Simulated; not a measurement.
C IV, 3 electrons, occupied as [He] 2s1 (the NIST ground configuration). Method: non-relativistic Kohn-Sham, PBE, spin-polarised, spherical densities, point nucleus; open shells are filled with parallel spins first; computed with a radial shooting solver on a logarithmic mesh with Libxc functionals.

Local quantities along the radius. ELF = 1/(1 + alpha^2) is the electron localisation function; alpha = (tau - tau_W)/tau_unif compares the Pauli kinetic energy density with that of the uniform gas (summed over spins).

r (bohr)	ELF	alpha
0.01374	1.000	2.518e-06
0.01513	1.000	3.111e-06
0.01679	1.000	3.921e-06
0.01848	1.000	4.865e-06
0.0205	1.000	6.163e-06
0.02257	1.000	7.689e-06
0.02484	1.000	9.620e-06
0.02757	1.000	0.00001231
0.03035	1.000	0.00001551
0.03367	1.000	0.00002001
0.03706	1.000	0.00002544
0.0408	1.000	0.00003249
0.04527	1.000	0.00004260
0.04983	1.000	0.00005505
0.05529	1.000	0.00007321
0.06086	1.000	0.00009596
0.067	1.000	0.0001268
0.07434	1.000	0.0001731
0.08183	1.000	0.0002332
0.0908	1.000	0.0003258
0.09995	1.000	0.0004491
0.11	1.000	0.0006272
0.1221	1.000	0.0009153
0.1344	1.000	0.001319
0.1491	1.000	0.001999
0.1641	1.000	0.002995
0.1807	1.000	0.004583
0.2005	1.000	0.007464
0.2207	1.000	0.01203
0.2429	1.000	0.01997
0.2695	0.999	0.03581
0.2967	0.996	0.06359
0.3292	0.985	0.1232
0.3624	0.948	0.2346
0.3989	0.827	0.4581
0.4426	0.526	0.9499
0.4872	0.238	1.788
0.5406	0.095	3.095
0.595	0.058	4.025
0.655	0.067	3.742
0.7268	0.152	2.361
0.8	0.405	1.211
0.8877	0.788	0.5188
0.9771	0.951	0.2275
1.076	0.990	0.09882
1.193	0.998	0.04005
1.314	1.000	0.01738
1.458	1.000	0.006988
1.605	1.000	0.002969
1.766	1.000	0.001233
1.96	1.000	0.0004591
2.157	1.000	0.0001768
2.394	1.000	0.00005959
2.635	1.000	0.00002066
2.9	1.000	6.753e-06
3.218	1.000	1.867e-06
3.543	1.000	5.266e-07
3.931	1.000	1.213e-07
4.327	1.000	2.819e-08

On this mesh the ELF has minima near r = 0.60 bohr, which separate the shells.

Time and hardware: the calculation behind this took 0.07 s of wall time on one thread (processor not recorded).
